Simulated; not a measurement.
Born–Oppenheimer molecular dynamics of CH4ClNSi (8 atoms, charge 0, multiplicity 1). It starts from a relaxed structure.

These are results of RKS PBE0-D4/6-31G, not measurements.

- ensemble: NVT, Langevin thermostat
- time step: 0.5 fs
- steps asked: 600
- set temperature: 700 K
- friction: 0.001 /fs
- temperature schedule: 150 steps to 700 K, then 450 steps to 1400 K
- seed: 949979

First frame:

```xyz
8
Properties=species:S:1:pos:R:3
C -0.834 1.348 -0.181
N 0.033 0.726 0.521
Si 0.730 -0.882 0.086
Cl 0.075 -2.288 1.604
H -1.261 0.986 -1.128
H -1.199 2.318 0.160
H 2.215 -0.794 0.175
H 0.240 -1.413 -1.237
```

(1) What does the run give?

(2) What happens to the structure?

(3) How do temperature and energy run in time?

Results:

(1) All steps were run.

```
steps done                                               : 600
time covered                                             : 300 fs
mean temperature over the second half                    : 469 K
spread of the potential energy over the second half      : 15.7 meV per atom
mean potential energy of the second half above the start : 30.2 meV per atom
```

The schedule's set-point averaged 1167 K over the second half and the system 469 K, so it lags behind the ramp. A run of 0.3 ps of so small a system gives no equilibrium averages. Limits of this set-up: no polarisation functions.

(2) The same pairs are bonded in the first frame and the last. Pairs count as bonded within 1.25 times the sum of covalent radii (0.12 Å more for H–H). This is one draw of velocities; another would differ in detail.

(3) 
```
time (fs)  T (K)  potential energy less start (eV)
      0.0    612                             0.000
     25.0    329                             0.366
     50.0    341                             0.406
     75.0    547                             0.248
    100.0    530                             0.295
    125.0    538                             0.290
    150.0    569                             0.228
    175.0    416                             0.333
    200.0    332                             0.341
    225.0    496                             0.153
    250.0    544                             0.117
    275.0    354                             0.432
    300.0    351                             0.414
```

The run took 23 min on 1 thread of Arm Neoverse V1, with other jobs on the host, peak memory 0.12 GiB.
